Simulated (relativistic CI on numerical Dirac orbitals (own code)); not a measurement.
## Radial parameters of At LXIII

Computed by Dirac-Coulomb-Breit CI, separate exchange-only KLI orbitals for each configuration, a model potential for QED, unscaled Slater integrals (own radial code, finite nucleus).

Slater integrals F^k, G^k are unscaled and averaged over j, outside the closed core [Ne]; ζ comes from projecting the Hamiltonian with its Breit term on Σ l·s of the shell.

- 3s2.3p6.3d5: F^2(3d,3d) = 715670, F^4(3d,3d) = 462500, ζ(3d) = 446630 cm⁻¹; <r>(3d) = 0.1429, <r^2>(3d) = 0.02363 (bohr units).
- 3s2.3p5.3d6: ζ(3p) = 3.4716e+06, F^2(3d,3d) = 714860, F^4(3d,3d) = 461950, F^2(3p,3d) = 618710, G^1(3p,3d) = 655520, G^3(3p,3d) = 437960, ζ(3d) = 443760 cm⁻¹; <r>(3p) = 0.1587, <r^2>(3p) = 0.02927, <r>(3d) = 0.143, <r^2>(3d) = 0.02368 (bohr units).
- 3s2.3p4.3d7: F^2(3p,3p) = 610950, ζ(3p) = 3.4703e+06, F^2(3d,3d) = 714040, F^4(3d,3d) = 461400, F^2(3p,3d) = 618340, G^1(3p,3d) = 655570, G^3(3p,3d) = 437860, ζ(3d) = 440910 cm⁻¹; <r>(3p) = 0.1588, <r^2>(3p) = 0.02931, <r>(3d) = 0.1432, <r^2>(3d) = 0.02373 (bohr units).

(1) Give the Racah parameters of the d shell in 3s2.3p6.3d5.

Averages of the first 10 configurations, taken without configuration mixing, which lowers the lowest level and can move excited configurations by several eV; other configurations of the list can lie among them:

| Configuration | Parity | States | Average energy above the lowest level (eV) |
| --- | --- | --- | --- |
| 3s2.3p6.3d5 | even | 252 | 286.6 |
| 3s2.3p5.3d6 | odd | 1260 | 982.2 |
| 3s2.3p4.3d7 | even | 1800 | 1687.9 |
| 3s.3p6.3d6 | even | 420 | 1702.3 |
| 3p6.3d7 | even | 120 | 3131.4 |
| 3s.3p5.3d7 | odd | 1440 | 2396.0 |
| 3s2.3p6.3d4.4s | even | 420 | 2890.1 |
| 3s2.3p6.3d4.4p | odd | 1260 | 3165.7 |
| 3s2.3p4.3d6.4s | even | 6300 | 4267.9 |
| 3s2.3p5.3d5.4s | odd | 3024 | 3574.0 |

Answers

(1) B = F²/49 − 5F⁴/441 = 9362 cm⁻¹ and C = 35F⁴/441 = 36706 cm⁻¹.

Cost: the run behind this needed 1.9 s (wall time) on one thread (processor not recorded).
